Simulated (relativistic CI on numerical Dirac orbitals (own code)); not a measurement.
Calculated at this level of theory: Dirac-Coulomb-Breit CI, KLI orbitals optimised for each configuration, model QED, unscaled Slater integrals (own radial code, finite nucleus).

Configuration list (outside the closed core [Ar] 3d10): 4s²4p⁶4d⁴, 4s²4p⁶4d³4f, 4s²4p⁵4d⁵, 4s²4p⁵4d⁴4f, 4s4p⁶4d⁵, 4s4p⁶4d⁴4f, 4s²4p⁶4d³5s, 4s²4p⁶4d²4f5s, 4s²4p⁶4d³5p, 4s²4p⁶4d³5d, 4s²4p⁵4d⁴5s, 4p⁶4d⁵4f, 4s²4p⁶4d³5f, 4s4p⁶4d³4f5s, 4s²4p⁶4d²5s5p, 4s²4p⁶4d³6s, 4s²4p⁶4d³6p, 4p⁶4d⁵5p, 4p⁶4d⁶, 4p⁵4d⁷, 4p⁵4d⁶4f, 4s²4p⁶4d²5s², 4s²4p⁶4d4f5s², 4s²4p⁵4d²4f5s², 4s4p⁶4d²4f5s². Double excitations out of closed p, d and f shells are left out; levels of such configurations are missing from the list, as are those of other unlisted configurations, and high levels can miss mixing partners. These lack a partner that the ground configuration has and come out too high: 4s²4p⁵4d⁴5s.

At this charge energies of transitions that change n are usually good to better than 1 %, and those within a shell (Δn = 0) to a few per cent.

Outline of the computed level scheme of Ac L. Lowest level of each configuration: 4s²4p⁶4d⁴ ³P0 at 0.000 eV; 4s²4p⁵4d⁵ ⁵D°4 at 267.483 eV; 4s²4p⁶4d³4f ³H°4 at 305.454 eV.

Some strong electric-dipole decays among the lowest 45 levels: 4s²4p⁵4d⁵ ³D°1 → 4s²4p⁶4d⁴ ³P0 (2.9e+11 s⁻¹); 4s²4p⁵4d⁵ ⁵P°2 → 4s²4p⁶4d⁴ ⁵D1 (1.9e+10 s⁻¹); 4s²4p⁵4d⁵ ³D°1 → 4s²4p⁶4d⁴ ⁵D2 (1.4e+10 s⁻¹); 4s²4p⁵4d⁵ ⁵P°3 → 4s²4p⁶4d⁴ ⁵D2 (8.6e+09 s⁻¹); 4s²4p⁵4d⁵ ³P°2 → 4s²4p⁶4d⁴ ³F3 (8.2e+09 s⁻¹); 4s²4p⁵4d⁵ ⁵D°4 → 4s²4p⁶4d⁴ ³F4 (7.7e+09 s⁻¹); 4s²4p⁵4d⁵ ³D°3 → 4s²4p⁶4d⁴ ⁵D2 (4.7e+09 s⁻¹); 4s²4p⁵4d⁵ ⁵D°4 → 4s²4p⁶4d⁴ ³F3 (3.8e+09 s⁻¹).

LS names give the leading component of a level, which can be under half, so a name can repeat, a term be missing and a line seem to break the LS rules.

The run behind this needed 12 s on one thread of Arm Neoverse V2. The host was shared, so the time is rough.
